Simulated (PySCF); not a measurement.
Isomers of [C5H11OS]- (charge -1), one GFN2-xTB conformer each. Single-point energies are computed at PBE0/pcSseg-1 (PySCF, gas phase, no added dispersion term), electronic only.

```json
{"SMILES": "COCC(C)(C)[S-]", "GFN2-xTB relative energy (kJ/mol)": "0.0"}
{"SMILES": "CC[C@H]([S-])COC", "GFN2-xTB relative energy (kJ/mol)": "5.2"}
```

Conformers: `[CH3:1][O:2][CH2:3][C:4]([CH3:5])([CH3:6])[S-:7]` (charge -1) with C1–O2–C3–C4 180°, O2–C3–C4–C5 61°; `[CH3:1][CH2:2][C@H:3]([S-:4])[CH2:5][O:6][CH3:7]` (charge -1) with C1–C2–C3–S4 -61°, C2–C3–C5–O6 -148°, C3–C5–O6–C7 -69°.

Task: What does PBE0/pcSseg-1 give for the same structures?

Result: 
| SMILES | PBE0/pcSseg-1 E (Eh) | PBE0/pcSseg-1 (kJ/mol) | GFN2-xTB (kJ/mol) | point group |
| --- | --- | --- | --- | --- |
| COCC(C)(C)[S-] | -670.07480 | 0.0 | 0.0 | Cs |
| CC[C@H]([S-])COC | -670.06809 | 17.6 | 5.2 | C1 |

Both levels put the same isomer lowest. Neighbours under 21 kJ/mol apart (COCC(C)(C)[S-] and CC[C@H]([S-])COC) can change places with a better method, another conformer or zero-point energy.

Task: As an exercise, what shares would exp(−E/RT) give at 2000 K from these electronic energies alone (no entropy, no degeneracies)?

Result: RT = 16.629 kJ/mol: COCC(C)(C)[S-] 74.3 %, CC[C@H]([S-])COC 25.7 %.

Time and hardware: of two timed runs behind this (PBE0/pcSseg-1 NMR shielding; inputs of 18 atoms), the shorter took 20 s of wall time and the longer 25 s, on one thread of AMD EPYC 9R14 (where recorded). Some hosts were shared with other jobs.
